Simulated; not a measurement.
All-electron atom: the francium ion Fr3+ in [Hg] 6p4.

Calculated with a radial shooting solver on a logarithmic mesh with Libxc functionals: scalar-relativistic Kohn-Sham, Wu-Cohen GGA, spin-polarised, spherical densities, finite nucleus; open shells are filled with parallel spins first (spin-orbit coupling, left out, can overturn this in heavy ions); Fermi nuclear charge, rms radius 5.6951 fm.

Energy parts (eV):
| part | energy |
|---|---|
| total | -659735.34 |
| kinetic | 758852.78 |
| electron-nucleus | -1654291.95 |
| Hartree | 247279.97 |
| exchange-correlation | -11576.14 |

Orbitals (lengths in bohr, moments of r in powers of bohr; r(90%) holds 90 % of the orbital's charge):
| orbital | occ. | eigenvalue (eV) | <r> | r(90%) | <1/r> | <r^2> |
|---|---|---|---|---|---|---|
| 1s up | 1 | -101329.3 | 0.01480 | 0.0273 | 111.3 | 0.0003057 |
| 1s down | 1 | -101329.2 | 0.01480 | 0.0273 | 111.3 | 0.0003057 |
| 2s up | 1 | -18562.08 | 0.06223 | 0.0970 | 26.20 | 0.004601 |
| 2s down | 1 | -18562.05 | 0.06223 | 0.0970 | 26.20 | 0.004601 |
| 2p up | 3 | -15705.01 | 0.05719 | 0.0934 | 22.50 | 0.004005 |
| 2p down | 3 | -15704.97 | 0.05719 | 0.0934 | 22.50 | 0.004005 |
| 3s up | 1 | -4600.063 | 0.1605 | 0.236 | 9.696 | 0.02949 |
| 3s down | 1 | -4600.026 | 0.1605 | 0.236 | 9.696 | 0.02949 |
| 3p up | 3 | -3794.375 | 0.1635 | 0.245 | 8.639 | 0.03103 |
| 3p down | 3 | -3794.333 | 0.1635 | 0.245 | 8.639 | 0.03103 |
| 3d up | 5 | -3032.251 | 0.1484 | 0.230 | 8.065 | 0.02575 |
| 3d down | 5 | -3032.211 | 0.1484 | 0.230 | 8.065 | 0.02575 |
| 4s up | 1 | -1134.013 | 0.3503 | 0.501 | 4.207 | 0.1384 |
| 4s down | 1 | -1133.950 | 0.3503 | 0.501 | 4.207 | 0.1384 |
| 4p up | 3 | -870.1421 | 0.3751 | 0.542 | 3.747 | 0.1598 |
| 4p down | 3 | -870.0749 | 0.3751 | 0.542 | 3.747 | 0.1598 |
| 4d up | 5 | -583.5346 | 0.3914 | 0.580 | 3.380 | 0.1764 |
| 4d down | 5 | -583.4607 | 0.3914 | 0.580 | 3.380 | 0.1764 |
| 4f up | 7 | -272.4108 | 0.3971 | 0.622 | 3.019 | 0.1863 |
| 4f down | 7 | -272.3312 | 0.3971 | 0.621 | 3.019 | 0.1862 |
| 5s up | 1 | -249.5851 | 0.7496 | 1.06 | 1.842 | 0.6283 |
| 5s down | 1 | -249.4095 | 0.7496 | 1.06 | 1.842 | 0.6282 |
| 5p up | 3 | -171.5172 | 0.8470 | 1.21 | 1.590 | 0.8060 |
| 5p down | 3 | -171.3297 | 0.8465 | 1.21 | 1.591 | 0.8048 |
| 5d up | 5 | -85.4835 | 1.032 | 1.52 | 1.274 | 1.214 |
| 5d down | 5 | -85.1419 | 1.028 | 1.51 | 1.279 | 1.204 |
| 6s up | 1 | -55.3219 | 1.711 | 2.43 | 0.7590 | 3.261 |
| 6s down | 1 | -53.9661 | 1.702 | 2.42 | 0.7651 | 3.230 |
| 6p up | 3 | -37.5949 | 2.067 | 2.95 | 0.6172 | 4.770 |
| 6p down | 1 | -36.0273 | 2.070 | 2.97 | 0.6182 | 4.794 |

The highest occupied level is 6p down at -36.027 eV. The density falls to 0.001 e/bohr^3 at r = 3.75 bohr. For comparison, the ionisation energy in NIST's Atomic Spectra Database is 39 eV (theoretical). In exact Kohn-Sham theory the highest level is minus the ionisation energy, but local and semilocal functionals leave it too shallow, through self-interaction and a potential that decays too fast; potentials with the right tail come closer. Summed over all electrons, <r^2> = 49.92 bohr^2, which gives a Langevin (diamagnetic) susceptibility term of -39.5 x 10^-6 cm^3/mol. The spin density at the nucleus is -16.72 e/bohr^3 (1s -1.48, 2s 0.48, 3s 0.52, 4s 0.22, 5s 0.35, 6s -16.81).

Timing: the calculation behind this took 0.23 s of wall time on one thread (processor not recorded).
